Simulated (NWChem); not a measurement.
Al₂N₂H₄F₄; SMILES of its parts [NH2][Al]([F])[F].[F][Al]([F])[NH2]

```xyz
12

Al     0.0000     1.3850     0.0000
Al     0.0000    -1.3850     0.0000
N      0.0000     0.0000     1.3538
H     -0.8200     0.0000     1.9637
H      0.8200     0.0000     1.9637
F      1.4483     2.2072     0.0000
F     -1.4483     2.2072     0.0000
N      0.0000     0.0000    -1.3538
H     -0.8200     0.0000    -1.9637
H      0.8200     0.0000    -1.9637
F      1.4483    -2.2072     0.0000
F     -1.4483    -2.2072     0.0000
```
Atoms are numbered in this order, from 1.

Computed with NWChem. Medium grid unless said otherwise, to which SCAN and Minnesota functionals are sensitive. Structure relaxed at the PBE0/def2-SVP level. Hybrids' shares of exact exchange are those that their runs print; pure functionals count as 0. The functionals differ in more than this share.

| row | share of exact exchange | highest occupied level (eV) |
|---|---|---|
| PBE/def2-SVP | 0.00 | -8.11 |
| B97-D/def2-SVP | 0.00 | -8.19 |
| TPSSh/def2-SVP | 0.10 | -8.97 |
| B3LYP/def2-SVP | 0.20 | -9.59 |
| B97-2/def2-SVP | 0.21 | -9.66 |
| M06/def2-SVP | 0.27 | withheld |

### Question
Fit a straight line of the last column on the one before it, predict the withheld value, and compare with the run.

### Answer

1. Means of the 5 shown rows: x = 0.102, y = -8.904. Slope Σ(x − x̄)(y − ȳ)/Σ(x − x̄)² = -0.3026/0.04208 = -7.190; intercept -8.171.
2. The shown rows scatter about the line by 0.047 (root mean square); the largest residual is -0.08, at TPSSh/def2-SVP.
3. At x = 0.27 (M06/def2-SVP; beyond the shown range) the line gives -10.11.
4. The run gives -10.08, +0.03 from the line, 0.6 times the scatter.
